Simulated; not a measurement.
Stretching the B1–H2 bond in CH5BSe (SMILES CB[SeH]) (multiplicity 1 held, fragments rigid). Energies count from the point at 1.189 Å.
Geometry at that point (charge 0, multiplicity 1):
```xyz
8

B     -0.153    -0.553     1.063
H     -1.132    -0.589     1.735
C      1.169    -1.264     1.482
H      0.979    -2.333     1.632
H      1.494    -0.888     2.458
H      2.000    -1.161     0.783
Se    -0.234     0.425    -0.598
H     -1.635     0.865    -0.493
```

```tsv
level	energy at R = 3.804 Å (kJ/mol)	cost
R-HF/cc-pVDZ	707.0	-
U-HF/cc-pVDZ	361.5	-
R-MP2/cc-pVDZ	577.2	-
U-MP2/cc-pVDZ	428.4	-
R-SCS-MP2/cc-pVDZ	558.9	-
U-SCS-MP2/cc-pVDZ	437.8	-
U-CCSD/cc-pVDZ	436.9	-
R-CCSD(T)/cc-pVDZ	386.6	-
U-CCSD(T)/cc-pVDZ	437.2	-
CASSCF(2,2)/cc-pVDZ	397.7	-
SC-NEVPT2 on CASSCF(2,2)/cc-pVDZ	422.6	×1
FIC-NEVPT4(SD) on CASSCF(2,2)/cc-pVDZ	433.6	×1
FIC-MRCISD on CASSCF(2,2)/cc-pVDZ	430.1	-
FIC-MRCISD+Q on CASSCF(2,2)/cc-pVDZ	435.0	×1
```

The rows run from 361.5 (U-HF/cc-pVDZ) to 707.0 kJ/mol (R-HF/cc-pVDZ). In cc-pVDZ the value moves R-HF 707.0, R-MP2 577.2, R-CCSD(T) 386.6, a shift of -320.4 from R-HF to R-CCSD(T). Restricted CCSD(T) breaks down at this stretch: its 386.6 kJ/mol, well below U-CCSD(T) (437.2) and FIC-MRCISD+Q (435.0), is a failure of the method on a closed-shell reference and not the bond's true energy.

R- and RO- levels are restricted; in cc, def2 and unpolarised 6-31G sets they are followed outwards from rest. Unrestricted levels (U-) break spin symmetry where that is lower. Active spaces are followed from a long bond inwards. Curves can end on different states.

Cores are frozen in the correlated methods. Filled d and f shells under p-block atoms count as core.

Doubts at one or more of the structures used: a restricted determinant that unrestricted orbitals would lower (R-HF/cc-pVDZ, R-MP2/cc-pVDZ, R-SCS-MP2/cc-pVDZ, R-CCSD(T)/cc-pVDZ); a spin-contaminated determinant (U-HF/cc-pVDZ, U-MP2/cc-pVDZ, U-SCS-MP2/cc-pVDZ, U-CCSD/cc-pVDZ, U-CCSD(T)/cc-pVDZ); other coupled-cluster roots lie near (R-CCSD(T)/cc-pVDZ); T1 above 0.05 (R-CCSD(T)/cc-pVDZ).

The values were computed with Gaussian orbitals. Each number belongs to the level named beside it.

Costs are rough ratios of core time to SC-NEVPT2 on CASSCF(2,2)/cc-pVDZ (about 5 s over the structures, on one shared machine); a dash marks a level with no comparable run of its own.
